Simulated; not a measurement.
Species: Bh III. Configuration: [Rn] 5f14 6d4 7s1. Method: scalar-relativistic Kohn-Sham, AM05, spin-polarised, spherical densities, point nucleus; open shells are filled with parallel spins first (spin-orbit coupling, left out, can overturn this in heavy ions); computed with a radial shooting solver on a logarithmic mesh with Libxc functionals.

Unscreened Slater integrals over Kohn-Sham orbitals (eV). They are taken over the spin-up orbitals.

integral,value
"F0(6d,6d)",12.537
"F2(6d,6d)",6.6945
"F4(6d,6d)",4.4705
"F0(6d,7s)",10.697
"G2(6d,7s)",4.0643
"F0(6d,5f)",15.679
"F2(6d,5f)",4.5927
"F4(6d,5f)",2.2832
"G1(6d,5f)",1.8007
"G3(6d,5f)",1.5204
"G5(6d,5f)",1.1970
"F0(6d,6p)",14.530
"F2(6d,6p)",6.9893
"G1(6d,6p)",7.7068
"G3(6d,6p)",4.8400
"F0(7s,7s)",9.7003
"F0(7s,5f)",12.271
"G3(7s,5f)",0.61339
"F0(7s,6p)",11.651
"G1(7s,6p)",1.4528
"F0(5f,5f)",29.585
"F2(5f,5f)",14.921
"F4(5f,5f)",9.8694
"F6(5f,5f)",7.3009
"F0(5f,6p)",21.479
"F2(5f,6p)",8.8252
"G2(5f,6p)",4.7325
"G4(5f,6p)",3.6597
"F0(6p,6p)",18.413
"F2(6p,6p)",10.087

Derived for the open shells (J is the average intra-shell exchange parameter used in DFT+U). 6d: Racah B = F2/49 - 5 F4/441 = 0.08594 eV, C = 35 F4/441 = 0.3548 eV, C/B = 4.13, F4/F2 = 0.668, J = (F2 + F4)/14 = 0.7975 eV.

Timing: the calculation behind this took 0.42 s of wall time on one thread (processor not recorded).
